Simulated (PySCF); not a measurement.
C2F3O2, charge -1, singlet, geometry from GFN2-xTB (a state made from the parent by changing its charge). Base run: PySCF with DF-R2SCAN/pcseg-1.

Here is a job for PySCF.
```python
from pyscf import gto, scf, dft

mol = gto.M(
    atom='''
O     1.46064015   -1.26075785    0.19324123
C     1.11662273   -0.10515873    0.01193788
O     1.70559003    0.94756873   -0.16051919
C    -0.52725742    0.05945993   -0.00506733
F    -1.12424353   -0.41863818    1.11869787
F    -0.96678271    1.33724450   -0.11999282
F    -1.11631080   -0.60975015   -1.03237168
''',
    basis='pcseg-1',
    charge=-1,
    verbose=4,
)

mf = dft.RKS(mol)
mf.xc = 'r2scan'
mf = mf.density_fit(auxbasis='def2-universal-jkfit')
mf.kernel()
mf.analyze()
```

Each row names what was changed in the base input (with any setting that the change needs).

```csv
change,ΔE vs base (mEh),grid points,electrons on the grid
base,0.000,99192,56.00000
"grids.atom_grid = (150, 974)",-0.025,550744,56.00000
grids.prune = dft.gen_grid.treutler_prune,0.002,86984,56.00000
grids.level = 7,-0.026,613416,56.00000
grids.level = 0,14.248,7608,55.97587
"grids.atom_grid = (50, 194)",0.664,45680,56.00002
"grids.atom_grid = (99, 590)",-0.029,220736,56.00000
grids.prune = off,0.001,158552,56.00000
"grids.atom_grid = (75, 302)",0.000,99192,56.00000
"grids.atom_grid = (30, 110)",-2.298,17176,55.99973
grids.level = 1,-0.116,36624,56.00001
```
